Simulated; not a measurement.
The numbers below are computed, except where a source is named.
Task: The table gives one normalised radial function P(r) = r R(r) of Rn in [Xe] 4f14 5d8 6s2 6p6 6d2 (r in bohr). Code: a radial shooting solver on a logarithmic mesh with Libxc functionals. Model: scalar-relativistic Kohn-Sham, r2SCAN, spin-polarised, spherical densities, finite nucleus; open shells are filled with parallel spins first (spin-orbit coupling, left out, can overturn this in heavy ions); meta-GGA in the generalised Kohn-Sham scheme; Fermi nuclear charge, rms radius 5.6915 fm.

r	P
0.001609	0.0214
0.001903	0.0237
0.002251	0.0260
0.002663	0.0282
0.00315	0.0305
0.003757	0.0325
0.004444	0.0341
0.005257	0.0351
0.006219	0.0353
0.007356	0.0342
0.008702	0.0317
0.01029	0.0274
0.01227	0.0205
0.01452	0.0116
0.01718	0.0005
0.02032	-0.0124
0.02404	-0.0262
0.02843	-0.0392
0.03363	-0.0493
0.04011	-0.0537
0.04744	-0.0493
0.05612	-0.0346
0.06639	-0.0098
0.07853	0.0216
0.0929	0.0526
0.1099	0.0730
0.131	0.0720
0.155	0.0441
0.1834	-0.0061
0.2169	-0.0627
0.2566	-0.1014
0.3035	-0.1000
0.3591	-0.0504
0.4282	0.0370
0.5065	0.1182
0.5992	0.1564
0.7088	0.1258
0.8384	0.0300
0.9918	-0.0973
1.173	-0.2044
1.399	-0.2454
1.655	-0.1941
1.958	-0.0643
2.316	0.1092
2.74	0.2823
3.241	0.4172
3.834	0.4933
4.571	0.5027
5.407	0.4516
6.397	0.3608
7.567	0.2549
8.951	0.1572
10.59	0.0831
12.53	0.0369
14.94	0.0127
17.67	0.0037
20.9	0.0008
24.72	0.0001

Which n and l does it have? It may be an empty orbital.

Result: n = 7, l = 0: the number of nodes gives n - l - 1 = 6, the rise at small r (about r^(l+1), flatter next to the nucleus through relativity) gives l, and the extent must fit the shell. The curve is that of 7s up; the table hardly tells the two spins apart. 7s up (empty): eigenvalue -2.992 eV, 6 radial nodes at r = 0.0173, 0.0701, 0.180, 0.399, 0.873, 2.09 bohr, <r> = 5.03 bohr, 90 % of the charge inside 7.41 bohr.

The run behind this needed 0.33 s of wall time on one thread (processor not recorded).
